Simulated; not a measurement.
Series SnH2MeX: PBE-D4/def2-TZVP single points on relaxed structures, gas phase. Core potentials for I, Sn, no spin–orbit coupling. Binding counts from free atoms in the multiplicity of their measured ground term, without zero-point energy. A dash marks a value that wasn't run or was left out as unsound. The structures are stationary points that may keep the symmetry of their start. Remarks come from the PBE and PBE0 runs and from stability tests at other levels; not every state was tested. HOMO above LUMO (over both spins in singlets and doublets, within one spin in higher multiplets; at PBE or PBE0), or a gap under 0.15 eV within one spin, warns that the state may not be the lowest or that an electron is smeared out.

Q: Estimate the order by vertical triplet (eV), lowest first.
A. SnH2MeBr (CH5BrSn) (singlet)
B. SnH2MeI (CH5ISn) (singlet)
C. SnH2Me(SiH3) (CH8SiSn) (singlet)
D. SnH2Me(vinyl) (C3H8Sn) (singlet)

A: D (4.24), B (4.46), A (4.96), C (5.52).

In full:

```
                species  atoms    state             geometry  HOMO (eV)  LUMO (eV)  gap (eV)  vertical IE (eV)  vertical triplet (eV)  binding per atom (eV)  point group (within 0.1 Å)                                                                                                                                       remarks
     SnH2MeCl (CH5ClSn)      8  singlet  r2SCAN-D4/def2-TZVP      -6.99      -1.34      5.65             10.01                      –                   3.13                           –  gap within one spin near zero at PBE or PBE0 (+1 doublet), gap within one spin near zero at PBE or PBE0 (triplet), HOMO above LUMO (triplet)
       SnH2MeI (CH5ISn)      8  singlet     PBE0-D4/def2-SVP      -6.23      -1.92      4.32              9.17                   4.46                   3.01                           –                             gap within one spin near zero at PBE or PBE0 (+1 doublet), gap within one spin near zero at PBE or PBE0 (triplet)
     SnH2MeBr (CH5BrSn)      8  singlet      PBE-D4/def2-SVP      -6.67      -1.79      4.88              9.67                   4.96                   3.08                           –                             gap within one spin near zero at PBE or PBE0 (+1 doublet), gap within one spin near zero at PBE or PBE0 (triplet)
       SnH2MeF (CH5FSn)      8  singlet     PBE-D4/def2-TZVP      -7.35      -1.27      6.08             10.49                      –                   3.28                           –  gap within one spin near zero at PBE or PBE0 (+1 doublet), gap within one spin near zero at PBE or PBE0 (triplet), HOMO above LUMO (triplet)
 SnH2Me(SiH3) (CH8SiSn)     11  singlet   r2SCAN-D4/def2-SVP      -6.68      -0.81      5.87              9.44                   5.52                   3.04                           –                                                                                                                                             –
  SnH2Me(OMe) (C2H8OSn)     12  singlet      PBE-D4/def2-SVP      -5.73      -1.01      4.72                 –                   4.97                   3.51                           –                                                       gap within one spin near zero at PBE or PBE0 (+1 doublet), HOMO above LUMO (+1 doublet)
 SnH2Me(vinyl) (C3H8Sn)     12  singlet      PBE-D4/def2-SVP      -6.55      -1.33      5.22              9.28                   4.24                   3.67                           –                                                                                                                                             –
 SnH2Me(NHMe) (C2H9NSn)     13  singlet      PBE-D4/def2-SVP      -5.01      -0.66      4.35              8.25                   4.44                   3.46                           –                                                                                                                                             –
SnH2Me(NEt2) (C5H15NSn)     22  singlet   r2SCAN-D4/def2-SVP      -4.50      -0.47      4.03              7.31                   4.22                   3.81                           –                                                                                                                                             –
```

The gap (eV) runs from 4.03 (SnH2Me(NEt2)) to 6.08 (SnH2MeF). The vertical IE (eV) runs from 7.31 (SnH2Me(NEt2)) to 10.49 (SnH2MeF). The vertical triplet (eV) runs from 4.22 (SnH2Me(NEt2)) to 5.52 (SnH2Me(SiH3)).

Wall time of the runs, where recorded: PBE0-D4/def2-TZVP single point (9 runs, 8 to 22 atoms), 1.3 to 24 s each on 2 to 4 threads; PBE-D4/def2-TZVP relaxation (8 atoms), 4.6 s on 4 threads; PBE-D4/def2-TZVP single point (24 runs, 8 to 22 atoms), 1.1 to 43 s each on 2 to 4 threads; r2SCAN-D4/def2-TZVP relaxation (8 atoms), 8 s on 4 threads; PBE0-D4/def2-SVP relaxation (8 atoms), 9 s on 4 threads; PBE-D4/def2-SVP relaxation (4 runs, 8 to 13 atoms), 6 to 85 s each on 2 to 4 threads; r2SCAN-D4/def2-SVP relaxation (2 runs, 11 to 22 atoms), 20 to 68 s each on 4 threads. They ran on various Arm Neoverse and Intel Xeon processors. Launch command of the longest: `dft run in.yaml --threads 4 --pin off --events-out ev --progress --plain --max-ram 3916MiB`. This isn't a like-for-like benchmark. The hosts were shared, so the times are rough. The program was a development build.
